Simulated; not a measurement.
`[SiH3][SiH]1OC[SiH2]1` + `[NH2][AlH2]` → `[AlH2][NH][SiH3]` + `C1O[SiH2][SiH2]1` at 298.15 K and 1 bar (cleavage of the Si–Si bond).

Program: an electronic-structure code. Geometries: PBE0-D4/def2-TZVP. ΔE: electronic, gas phase. CBS: MP2 limit from def2 TZ/QZ plus the TZ coupled-cluster correction, frozen cores. This one scheme is used for every species.

| species | CCSD(T)/CBS energy (Eh) | H − E (kJ/mol) | S (J/(mol·K)) |
| --- | --- | --- | --- |
| `[SiH3][SiH]1OC[SiH2]1` | -985.26385 | 240.8 | 379.5 |
| `[NH2][AlH2]` | -299.14566 | 115.0 | 251.7 |
| `[AlH2][NH][SiH3]` | -589.44550 | 161.8 | 314.0 |
| `C1O[SiH2][SiH2]1` | -694.98293 | 189.2 | 315.0 |

H − E and S are ideal-gas, rigid-rotor, harmonic terms from PBE0-D4/def2-TZVP, for one conformer and one mirror image of each species. 1 Eh = 2625.50 kJ/mol, R = 8.31446 J/(mol·K).

By hand: ΔE, ΔH, ΔS and ΔG.

ΔE = (-589.44550) + (-694.98293) − (-985.26385) − (-299.14566) = -0.01892 Eh = -49.7 kJ/mol. Δ(H − E) = 161.8 + 189.2 − 240.8 − 115.0 = -4.8, so ΔH = -54.5 kJ/mol. ΔS = 314.0 + 315.0 − 379.5 − 251.7 = -2.2 J/(mol·K). ΔG = -54.5 − 298.15 × (-2.2)/1000 = -53.8 kJ/mol.

By hand: the equilibrium constant, and the temperature at which ΔG would vanish if ΔH and ΔS stayed fixed.

log₁₀ K = −ΔG/(RT ln 10) = 9.4. ΔG = 0 at ΔH/ΔS = 24773 K, far beyond where these terms or the molecules hold.

The number of gas molecules stays the same, so ΔS is small and ΔH decides. A doubt of 5 kJ/mol in ΔE shifts log₁₀ K by 0.9 here. Other conformers and mirror images would add mixing entropy, several J/(mol·K) or more a flexible species. Modes under 60 cm⁻¹, often nearly free rotors, make the harmonic entropy too high. These are equilibria of isolated gas molecules and say nothing of rates. Largest T1 diagnostic: 0.014 (customary marks: 0.02 for closed shells, 0.045 for open ones).

Wall times of runs on species here (6 to 13 atoms): PBE0-D4/def2-TZVP relaxation (4 runs), 10 to 49 s each; PBE0-D4/def2-TZVP vibrational analysis (4 runs), 46 s to 3.1 min each. They ran on 2 to 4 threads of Arm Neoverse V1 (where recorded). Some hosts were shared, so the times are rough. The program was a development build.
